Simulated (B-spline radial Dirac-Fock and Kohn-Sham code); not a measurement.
# Magnetic form factor of the 4d shell of Lr⁶⁰⁺

System: the Lr⁶⁰⁺ ion, configuration 1s2 2s2 2p6 3s2 3p6 3d10 4s2 4p6 4d7.

Calculated with a radial atomic solver, using Dirac-Fock orbitals of the configuration average with a finite nucleus. ⟨j_K⟩ is the integral of the 4d radial density with the spherical Bessel function j_K(4πsr), s = sin θ/λ.

| s (Å⁻¹) | ⟨j0⟩ | ⟨j2⟩ | ⟨j4⟩ |
| --- | --- | --- | --- |
| 0 | 1.0000 | 0.0000 | 0.0000 |
| 0.05 | 0.9985 | 0.0006 | 0.0000 |
| 0.1 | 0.9940 | 0.0024 | 0.0000 |
| 0.15 | 0.9866 | 0.0054 | 0.0000 |
| 0.2 | 0.9763 | 0.0095 | 0.0000 |
| 0.25 | 0.9631 | 0.0146 | 0.0001 |
| 0.3 | 0.9473 | 0.0209 | 0.0002 |
| 0.35 | 0.9289 | 0.0281 | 0.0003 |
| 0.4 | 0.9080 | 0.0361 | 0.0005 |
| 0.45 | 0.8848 | 0.0450 | 0.0008 |
| 0.5 | 0.8596 | 0.0546 | 0.0012 |
| 0.6 | 0.8034 | 0.0754 | 0.0023 |
| 0.7 | 0.7412 | 0.0978 | 0.0041 |
| 0.8 | 0.6745 | 0.1208 | 0.0067 |
| 0.9 | 0.6053 | 0.1434 | 0.0102 |
| 1 | 0.5350 | 0.1649 | 0.0147 |
| 1.1 | 0.4655 | 0.1845 | 0.0202 |
| 1.2 | 0.3981 | 0.2015 | 0.0267 |
| 1.4 | 0.2746 | 0.2258 | 0.0423 |
| 1.6 | 0.1720 | 0.2355 | 0.0604 |

Radial moments of the shell: ⟨r²⟩ = 0.08136, ⟨r⁴⟩ = 0.009669, ⟨r⁶⟩ = 0.001502 in powers of bohr.
